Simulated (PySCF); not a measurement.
## The second ionisation energy along the 6p block

All values are computed (PySCF 2.14, energy differences of UHF-based or UKS calculations, no spin-orbit coupling). Values in eV. The last column holds reference values (NIST; (s) semi-empirical, (t) theoretical, else measured). Unmarked ones compare directly (S terms, centres of terms, or small fine structure); those marked * lie between the lowest fine-structure levels and include a spin-orbit shift.

| element | configurations | PBE | PBE0 | r2SCAN | MP2 (valence) | SCS-MP2 (valence) | CCSD(T) (valence) | reference |
| --- | --- | --- | --- | --- | --- | --- | --- | --- |
| Tl (aug-cc-pVTZ-PP with one added diffuse shell each of d, f type with ECP60MDF, ECP) | [Xe] 4f14 5d10 6s2 → [Xe] 4f14 5d10 6s1 | 20.510 | 20.193 | 20.328 | 18.911 | 19.020 | 19.107 | 20.428 |
| Pb (aug-cc-pVTZ-PP with one added diffuse shell each of d, f type with ECP60MDF, ECP) | [Xe] 4f14 5d10 6s2 6p1 → [Xe] 4f14 5d10 6s2 | 13.704 | 13.732 | 13.802 | 13.386 | 13.373 | 13.449 | 13.869 |
| Bi (aug-cc-pVTZ-PP with one added diffuse shell each of d, f type with ECP60MDF, ECP) | [Xe] 4f14 5d10 6s2 6p2 → [Xe] 4f14 5d10 6s2 6p1 | 15.766 | 15.826 | 15.912 | 15.582 | 15.523 | 15.633 | 16.703 * |
| Po (aug-cc-pVTZ-PP with one added diffuse shell each of d, f type with ECP60MDF, ECP) | [Xe] 4f14 5d10 6s2 6p3 → [Xe] 4f14 5d10 6s2 6p2 | 17.838 | 17.941 | 18.071 | 17.828 | 17.718 | 17.855 | 19.3 ± 1.7 (s) * |
| At (aug-cc-pVTZ-PP with one added diffuse shell each of d, f type with ECP60MDF, ECP) | [Xe] 4f14 5d10 6s2 6p4 → [Xe] 4f14 5d10 6s2 6p3 | 17.720 | 17.721 | 17.667 | 17.260 | 17.319 | 17.407 | 17.88 ± 0.02 (s) * |
| Rn (aug-cc-pVTZ-PP with one added diffuse shell each of d, f type with ECP60MDF, ECP) | [Xe] 4f14 5d10 6s2 6p5 → [Xe] 4f14 5d10 6s2 6p4 | 19.829 | 19.869 | 19.824 | 19.536 | 19.540 | 19.601 | 18.99 ± 0.06 (t) * |

For Bi, Po, At, Rn a determinant mixes LS terms or the coupling is close to jj, so these rows are model values.

"Valence" correlates the outer s and p shells and, in groups 3 to 12 and the f block, the outer d or f shell, open or full, or the next shell where the ion has no valence electron left; the wider scheme adds the next inner shell.
